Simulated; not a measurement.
Reactions of `[OH][Ga]([F])[F]`.

Gas-phase electronic energies from the program, PBE0-D4/def2-TZVP geometries. CBS: MP2 limit from def2 TZ/QZ plus the TZ coupled-cluster correction, frozen cores. This one scheme is used for every species. DFT in def2-TZVPP. B3LYP here is the variant with VWN-RPA as its local correlation; programs differ in this. def2 core potentials past Kr. For Br, Ga, In outer-core shells are correlated without core-valence functions, which leaves a few kJ/mol of doubt a bond. Scalar relativity is left out up to krypton. One conformer a species, not always the lowest.

| reaction | B3LYP-D4 (kJ/mol) | ωB97X-V (kJ/mol) |
| --- | --- | --- |
| `[OH][Ga]([F])[F]` + CH₃OH → `C[O][Ga]([F])[F]` + H₂O | 4 | 6 |
| `[OH][Ga]([F])[F]` + HBr → `[F][Ga]([F])[Br]` + H₂O | -67 | -65 |
| `[OH][Ga]([F])[F]` + `N=C=O` → `O=C=[N][Ga]([F])[F]` + H₂O | -14 | -15 |
| `[OH][Ga]([F])[F]` + `CCB(S)Br` → `[F][Ga]([F])[SH]` + `CCB(O)Br` | -96 | -94 |
| `[OH][Ga]([F])[F]` + `[F][In]([SH])[O][SiH3]` → `[OH][Ga]([F])[O][SiH3]` + `[F][In]([F])[SH]` | -7 | -5 |

**Question.** Give the CCSD(T)/CBS values in the same order. (An estimate is asked.)

**Answer.** Computed: 2, -68, -20, -90, -3 kJ/mol.

Largest T1 diagnostic: 0.018, for `N=C=O`.

Wall-clock times of runs on species here (2 to 11 atoms): PBE0-D4/def2-TZVPP single point (14 runs), 0.2 to 7 s each; PBE0-D4/def2-TZVP vibrational analysis (14 runs), 0.8 s to 5.2 min each. They ran on 2 to 4 threads of various AMD EPYC, Arm Neoverse and Intel Xeon processors (where recorded). Some hosts were shared with other jobs. The program was a development build.
